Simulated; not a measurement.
Reactions of AlBH$_{8}$OSi$_{2}$, SMILES `[BH2][Al]([SiH3])[O][SiH3]`.

Gas-phase electronic energies from the program, PBE0-D4/def2-TZVP geometries. CCSD(T)/CBS adds triple-zeta CCSD(T) − MP2 to the extrapolated MP2 energy (def2 sets, frozen cores). This one scheme is used for every species. DFT in def2-TZVPP. Elements past krypton have def2 core potentials. For As, Ge, I, Se outer-core shells are correlated without core-valence functions, which leaves a few kJ/mol of doubt a bond. Scalar relativity is left out up to krypton. One conformer a species, not always the lowest. Close contacts that the SMILES don't draw, and that count in the energies: I···B 2.47 Å in `BC(Cl)I`.

| reaction | r2SCAN-D4 (kJ/mol) | ωB97M-V (kJ/mol) | CCSD(T)/CBS(def2) (kJ/mol) |
| --- | --- | --- | --- |
| `[BH2][Al]([SiH3])[O][SiH3]` + `[SH][GeH3]` → `B[S][GeH3]` + `[SiH3][O][AlH][SiH3]` | -132 | -129 | -127 |
| `[BH2][Al]([SiH3])[O][SiH3]` + `BN` → `BNB` + `[SiH3][O][AlH][SiH3]` | -131 | -136 | -132 |
| `[BH2][Al]([SiH3])[O][SiH3]` + `N=C[SiH3]` → `N=C([SiH3])[SiH3]` + `[BH2][AlH][O][SiH3]` | 22 | 13 | 18 |
| `[BH2][Al]([SiH3])[O][SiH3]` + `[AsH3]` → `B[AsH2]` + `[SiH3][O][AlH][SiH3]` | -55 | -52 | -54 |
| `[BH2][Al]([SiH3])[O][SiH3]` + `C[SeH]` → `C[Se][SiH3]` + `[BH2][AlH][O][SiH3]` | -48 | -56 | -53 |
| `[BH2][Al]([SiH3])[O][SiH3]` + `F[SiH](F)S` → `F[SiH](F)S[SiH3]` + `[BH2][AlH][O][SiH3]` | -52 | -60 | -55 |
| `[BH2][Al]([SiH3])[O][SiH3]` + `CB(N)N` → `BNB(C)N` + `[SiH3][O][AlH][SiH3]` | -165 | -168 | -163 |
| `[BH2][Al]([SiH3])[O][SiH3]` + `ClCI` → `BC(Cl)I` + `[SiH3][O][AlH][SiH3]` | -77 | -69 | -68 |
| `[BH2][Al]([SiH3])[O][SiH3]` + `OB(O)O` → `OB(O)O[SiH3]` + `[BH2][AlH][O][SiH3]` | -74 | -85 | -81 |
| `[BH2][Al]([SiH3])[O][SiH3]` + `N#CO` → `N#CO[SiH3]` + `[BH2][AlH][O][SiH3]` | -76 | -87 | -84 |

Largest T1 diagnostic: 0.014, for `N#CO`.

Wall-clock times of runs on species here (4 to 13 atoms): PBE0-D4/def2-TZVPP single point (23 runs), 0.35 to 7 s each; B97M-V/def2-TZVPP single point (19 runs), 1 to 22 s each; PBE0-D4/def2-TZVP relaxation (23 runs), 1.4 to 97 s each; PBE0-D4/def2-TZVP vibrational analysis (19 runs), 4.7 s to 4 min each. They ran on 2 to 4 threads of various AMD EPYC and Arm Neoverse processors (where recorded). Some hosts were shared, and the program was a development build.
